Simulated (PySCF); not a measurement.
## What each rung costs, and what it gives

Saddle point of CH4BFO, closed shell (CH₄BFO ([CH3][B]([OH])[F]) → BOF + CH₄; bonds formed: C2–H4; bonds broken: B1–C2, O3–H4), PBE0-D4/def2-TZVP structure:

```xyz
8
angstrom
B -0.9377 -0.0982 -0.4718
C 0.6224 0.1413 0.4346
O -0.7664 -0.7903 -1.5267
H 0.3374 -0.4920 -0.6784
F -1.9028 0.5142 0.1903
H 1.6287 -0.2251 0.1937
H 0.6702 1.2287 0.4572
H 0.3483 -0.2783 1.4010
```

Barriers are electronic and count from the start structure reached by relaxing down the imaginary mode.

Program: PySCF 2.14 with density fitting (its default auxiliary sets; JK sets also for MP2 and CCSD(T)). Basis: as named in each row. Cores are frozen in the correlated methods. B3LYP uses VWN-RPA correlation. Extrapolation: Hartree–Fock as exp(−7.88 √X), correlation as X^−2.97.

Times are rough, for one single point on 4 threads of a shared host (Arm Neoverse V2).

The estimate by CCSD(T) at an estimated basis limit (MP2 extrapolated from triple and quadruple zeta, plus CCSD(T) − MP2 in triple zeta) is 67.81 kcal/mol.

```csv
method,basis,time (s),barrier (kcal/mol),method less estimate
HF,STO-3G,under 1,133.86,66.05
B3LYP-D4,6-31G,3,72.08,4.27
MP2,def2-QZVPP,3,65.16,-2.65
PBE-D4,def2-SVP,5,57.61,-10.20
PBE0-D4,def2-SVP,5,64.29,-3.52
SPW92,def2-TZVPP,7,56.42,-11.39
PBE0-D4,def2-TZVPP,8,64.76,-3.05
B3LYP-D4,def2-TZVPP,8,66.12,-1.69
BHLYP-D4,def2-TZVPP,9,73.34,5.53
PBE-D4,def2-TZVPP,10,58.47,-9.34
CCSD(T),def2-SVP,10,68.39,0.58
r2SCAN-D4,def2-TZVPP,21,62.73,-5.08
wB97M-V,def2-TZVPP,120,66.93,-0.88
CCSD(T),def2-TZVPP,250,68.18,0.37
```

All methods are single points on the PBE0-D4 structures.

T1 diagnostic: at most 0.016.

Labels in which every atom is bracketed show which atoms are joined, not bond orders.
